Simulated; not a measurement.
All-electron atom: Bi4+ in [Xe] 4f14 5d10 6p1 (not the ground configuration).

Calculated with a radial shooting solver on a logarithmic mesh with Libxc functionals: scalar-relativistic Kohn-Sham, PBE, spin-polarised, spherical densities, point nucleus; open shells are filled with parallel spins first (spin-orbit coupling, left out, can overturn this in heavy ions).

Energy parts (hartree):
part                       energy
total                 -21526.9052
kinetic                24428.0471
electron-nucleus      -53697.1370
Hartree                 8135.4803
exchange-correlation    -393.2955

Orbitals (lengths in bohr, moments of r in powers of bohr; <r^-3> diverges for s and p1/2):
| orbital | occ. | eigenvalue (hartree) | <r^-3> | <r^4> | <r> |
|---|---|---|---|---|---|
| 1s up | 1 | -3334.351 | - | 3.322e-07 | 0.01578 |
| 1s down | 1 | -3334.350 | - | 3.322e-07 | 0.01578 |
| 2s up | 1 | -600.3784 | - | 0.00004772 | 0.06646 |
| 2s down | 1 | -600.3781 | - | 0.00004772 | 0.06646 |
| 2p up | 3 | -513.6660 | 31050 | 0.00003998 | 0.06055 |
| 2p down | 3 | -513.6654 | 31050 | 0.00003998 | 0.06055 |
| 3s up | 1 | -146.1243 | - | 0.001708 | 0.1716 |
| 3s down | 1 | -146.1238 | - | 0.001708 | 0.1716 |
| 3p up | 3 | -121.3583 | 7236 | 0.001919 | 0.1737 |
| 3p down | 3 | -121.3577 | 7236 | 0.001919 | 0.1737 |
| 3d up | 5 | -96.52363 | 871.3 | 0.001474 | 0.1575 |
| 3d down | 5 | -96.52313 | 871.3 | 0.001474 | 0.1575 |
| 4s up | 1 | -34.75798 | - | 0.03697 | 0.3770 |
| 4s down | 1 | -34.75714 | - | 0.03697 | 0.3770 |
| 4p up | 3 | -26.64541 | 1792 | 0.04984 | 0.4025 |
| 4p down | 3 | -26.64451 | 1792 | 0.04983 | 0.4025 |
| 4d up | 5 | -17.38387 | 191.5 | 0.06645 | 0.4224 |
| 4d down | 5 | -17.38283 | 191.5 | 0.06644 | 0.4224 |
| 5s up | 1 | -7.36968 | - | 0.8521 | 0.8303 |
| 5s down | 1 | -7.36691 | - | 0.8508 | 0.8302 |
| 4f up | 7 | -7.18654 | 39.37 | 0.1038 | 0.4409 |
| 4f down | 7 | -7.18534 | 39.38 | 0.1037 | 0.4408 |
| 5p up | 3 | -5.09032 | 344.1 | 1.491 | 0.9458 |
| 5p down | 3 | -5.08684 | 344.4 | 1.483 | 0.9451 |
| 5d up | 5 | -2.54027 | 25.19 | 4.413 | 1.203 |
| 5d down | 5 | -2.53054 | 25.42 | 4.305 | 1.198 |
| 6p up | 1 | -1.42610 | 52.01 | 52.42 | 2.333 |
| 6p down | 0 | -1.38513 | 52.85 | 51.00 | 2.319 |

The highest occupied level is 6p up at -38.806 eV. Summed over all electrons, <r^2> = 37.49 bohr^2, which gives a Langevin (diamagnetic) susceptibility term of -29.7 x 10^-6 cm^3/mol.

The calculation behind this took 0.31 s on one thread (processor not recorded).
